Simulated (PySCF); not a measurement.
Species: C7H5FN2.
SMILES: `Cc1ncc(C#N)cc1F`

The calculation used CAM-B3LYP/def2-SVPD in PySCF (dipole) on a GFN2-xTB geometry, gas phase.

Take the most abundant isotopes and a rigid rotor. 

(1) Give the principal moments of inertia and the rotational constants in cm⁻¹.

(2) Classify the top.

(3) Is it planar, by Δ = Ic − Ia − Ib?

(4) Give the coordinates in the principal-axis frame, origin at the centre of mass.

(5) Which lines would a microwave search look for?

## Answers

(1) Ia = 164.89, Ib = 555.77, Ic = 717.55 u·Å²; 505379 MHz·u·Å²/I gives 3065, 909.3 and 704.3 MHz, that is A = 0.10224, B = 0.03033, C = 0.02349 cm⁻¹.

(2) An asymmetric top: κ = (2 × 909.3 − 3065 − 704.3)/(3065 − 704.3) = -0.83.

(3) Not planar: Δ = Ic − Ia − Ib = -3.11 u·Å². For a rigid frame Δ = −2 Σ m c², so Σ m c² = 1.56 u·Å² lies off the ab plane, practically all of it from hydrogen. The atom farthest from that plane is 0.88 Å away.

(4) The sense of each axis is arbitrary; atoms in the order of the calculation.
| atom | mass (u) | a (Å) | b (Å) | c (Å) |
| --- | --- | --- | --- | --- |
| C1 | 12.000 | 2.889 | 0.872 | -0.001 |
| C2 | 12.000 | 1.429 | 0.571 | 0.000 |
| N3 | 14.003 | 0.578 | 1.586 | 0.000 |
| C4 | 12.000 | -0.719 | 1.360 | 0.000 |
| C5 | 12.000 | -1.269 | 0.075 | 0.000 |
| C6 | 12.000 | -2.669 | -0.116 | 0.000 |
| N7 | 14.003 | -3.805 | -0.264 | -0.001 |
| C8 | 12.000 | -0.397 | -1.017 | 0.000 |
| C9 | 12.000 | 0.955 | -0.746 | 0.000 |
| F10 | 18.998 | 1.834 | -1.765 | 0.000 |
| H11 | 1.008 | 3.361 | 0.438 | -0.881 |
| H12 | 1.008 | 3.362 | 0.432 | 0.876 |
| H13 | 1.008 | 3.036 | 1.947 | 0.003 |
| H14 | 1.008 | -1.354 | 2.236 | 0.000 |
| H15 | 1.008 | -0.762 | -2.032 | 0.000 |

(5) The dipole components are |μa| = 3.39 D, |μb| = 0.09 D, |μc| = 0.00 D; the mirror of this Cs structure is the ab plane, so μc vanishes by symmetry and there are no c-type lines. The squared components, which scale the intensities, stand as 1.00 : 0.00 (a : b). Some lines, for components of 0.1 D or more:

```tsv
type	branch	J(Ka,Kc)	MHz	lower level (cm⁻¹)
a	Q	2(1,1) ← 2(1,2)	615	0.227
a	Q	3(1,2) ← 3(1,3)	1229	0.377
a	R	1(0,1) ← 0(0,0)	1614	0.000
a	Q	4(1,3) ← 4(1,4)	2046	0.578
a	R	2(1,2) ← 1(1,1)	3022	0.126
a	R	2(0,2) ← 1(0,1)	3213	0.054
a	R	2(1,1) ← 1(1,0)	3432	0.133
a	R	3(1,3) ← 2(1,2)	4525	0.227
a	R	3(0,3) ← 2(0,2)	4786	0.161
a	R	3(2,2) ← 2(2,1)	4841	0.463
a	R	3(2,1) ← 2(2,0)	4896	0.463
a	R	3(1,2) ← 2(1,1)	5139	0.247
a	R	4(1,4) ← 3(1,3)	6018	0.377
a	R	4(0,4) ← 3(0,3)	6319	0.321
a	R	4(2,3) ← 3(2,2)	6444	0.624
a	R	4(3,2) ← 3(3,1)	6481	1.001
a	R	4(3,1) ← 3(3,0)	6484	1.001
a	R	4(2,2) ← 3(2,1)	6579	0.627
a	R	4(1,3) ← 3(1,2)	6835	0.418
```

No GFN2-xTB frequencies stand behind this structure, so it isn't proved a minimum. These are rigid-rotor constants of the computed structure; measured ground-state constants (B0) also hold zero-point vibration. A rigid rotor knows nothing of internal rotation, which can split or shift real lines. Quadrupole hyperfine structure (14N) is left out.

Rough CPU time on one thread of a shared machine: about 2.8 min. This is the CAM-B3LYP/def2-SVPD job that gave the dipole, with the excitations it also computed.

Cost: the TDDFT CAM-B3LYP/def2-SVPD run behind this (15 atoms in its input) took 2.9 min of wall time on one thread (processor not recorded).
